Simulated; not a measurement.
All-electron atom: the thallium ion Tl+ in [Hg]. Calculated with a radial shooting solver on a logarithmic mesh with Libxc functionals: scalar-relativistic Kohn-Sham, r2SCAN, spin-polarised, spherical densities, finite nucleus; meta-GGA in the generalised Kohn-Sham scheme; Fermi nuclear charge, rms radius 5.4759 fm.

X-ray form factor f0, the Fourier transform of the density (f0(0) = 80):

sin(theta)/lambda (1/angstrom)  f0 (electrons)
0.05                                    79.069
0.1                                     76.524
0.15                                    72.941
0.2                                     68.912
0.25                                    64.846
0.3                                     60.963
0.4                                     54.034
0.5                                     48.244
0.6                                     43.409
0.8                                     35.708
1                                       29.640
1.25                                    23.747
1.5                                     19.602
2                                       15.056

Time and hardware: the calculation behind this took 0.33 s (wall time) on one thread (processor not recorded).
